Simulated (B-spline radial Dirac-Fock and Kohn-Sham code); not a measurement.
What relativity does to the binding energies of Fm²⁸⁺

System: Fm²⁸⁺, [Xe] 4f14 5d4.

Both columns are ΔSCF binding energies of the configuration average from a B-spline atomic structure program: non-relativistic Hartree-Fock with a point nucleus, and Dirac-Fock with a finite nucleus and the Coulomb interaction alone, averaged over the two j levels with weights 2j+1.

```
shell  Hartree-Fock (eV)  Dirac-Fock (eV)  shift (eV)  shift (%)
   1s           120901.0         143715.4   +22814.39     +18.87
   2s            22126.0          28533.3    +6407.37     +28.96
   2p            21464.2          23696.1    +2231.88     +10.40
   3s             6363.4           8041.9    +1678.49     +26.38
   3p             6035.6           6687.4     +651.77     +10.80
   3d             5429.8           5403.3      -26.48      -0.49
   4s             2256.8           2739.2     +482.33     +21.37
   4p             2099.4           2283.1     +183.73      +8.75
   4d             1806.5           1799.3       -7.19      -0.40
   4f             1399.5           1349.1      -50.47      -3.61
   5s             1025.7           1174.2     +148.51     +14.48
   5p              951.6           1007.0      +55.47      +5.83
   5d              827.6            825.8       -1.78      -0.22
```

Relativity binds 1s, 2s, 2p, 3s, 3p, 4s, 4p, 5s, 5p more strongly, among those listed most of all 2s in relative terms, and 3d, 4d, 4f, 5d more weakly, because the contracted s and p shells screen the nucleus better.

Values without a named source are computed, but for edge energies of neutral atoms, which are taken from tables.
